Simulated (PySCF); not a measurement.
Ba (SMILES [Ba]), singlet (core potentials on Ba); HF/def2-SVP (PySCF).

This input is right and runs as meant.

The PySCF input:
```python
from pyscf import gto, scf

mol = gto.Mole()
mol.atom = '''
    Ba    0.00000000    0.00000000    0.00000000
'''
mol.basis = 'def2-svp'
mol.ecp = {'Ba': 'def2-svp'}
mol.verbose = 4
mol.build()

mf = scf.RHF(mol)
mf.kernel()
```

It converges to -25.07089 Eh.

Edit:
```diff
 mf = scf.RHF(mol)
+mf.max_cycles = 200
+mf.conv_tol = 1e-2
 mf.kernel()
```

**Question.** What happens when this is run?

**Answer.** mf.max_cycles is no attribute (max_cycle is), and conv_tol is loose. The run ends without an error and gives nearly the same energy, 35.4 µEh from the correct input's -25.07089 Eh.

Edit:
```diff
 mol.basis = 'def2-svp'
-mol.ecp = {'Ba': 'def2-svp'}
 mol.build()
```

**Question.** What happens when this is run?

**Answer.** The core potential that belongs to the basis was left out. The run stops with an error: `RuntimeError: Failed to assign mo_occ. Nocc (28) > Nmo (23)`.

Edit:
```diff
 mf = scf.RHF(mol)
-mf.kernel()
+mf.kernel
+print('E =', mf.e_tot)
```

**Question.** What happens when this is run?

**Answer.** mf.kernel was named but not called. No SCF is run; the script ends without an error and prints an energy of 0.
